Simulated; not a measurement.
Input (wB97M-V/def2-TZVPD):

Input:
```yaml
crystal:
  periodic: [false, false, false]
  atoms:
    - {symbol: Si, position_ang: [-0.61958267, 0.64186618, 0.77921080]}
    - {symbol: Br, position_ang: [0.66414141, -0.66287452, -0.32448800]}
    - {symbol: F, position_ang: [-1.61897689, 1.57938686, 0.04979212]}
basis:
  gaussian:
    orbitals: def2-TZVPD
hamiltonian:
  xc: {name: wB97M-V}
total_charge: 1
magnetization: {spin_polarized: true, initial_magnetization: 1}
output: {forces: true}
```

End of the output:

```
196 factors; integrals over basis functions are off by at most 2.2e-4 eV
mean field: 1.12 GiB planned
mean field evaluation 1: about -80622.3082 eV, gradient 4.9e1 eV
mean field evaluation 2: about -80612.7180 eV, gradient 7.6e1 eV
mean field evaluation 4: about -80629.4224 eV, gradient 2.5e0 eV
mean field evaluation 8: about -80629.4514 eV, gradient 8.0e-2 eV
mean field evaluation 16: about -80629.6462 eV, gradient 6.9e-4 eV
mean field -80629.64621089 eV, -2963.0848455131 hartree, gradient 7.5e-5 eV, S^2 0.754098; 0 other end points of the search recorded, 0 dependent functions left out
the calculation of the forces begins
reference -80629.64625879 eV, -2963.0848472733 hartree; 29, 28 occupied and 111, 112 virtual orbitals, 930 factors
Total energy: -80629.64625879 eV, -2963.0848472733 hartree
Atom 0 at    -0.619583     0.641866     0.779211 Å, force     0.082476    -0.089211    -0.180256 eV/Å
Atom 1 at     0.664141    -0.662875    -0.324488 Å, force    -0.168407     0.170577     0.132866 eV/Å
Atom 2 at    -1.618977     1.579387     0.049792 Å, force     0.085931    -0.081366     0.047389 eV/Å
Dipole moment:    -0.193829     0.217007     0.572873 e Å
```
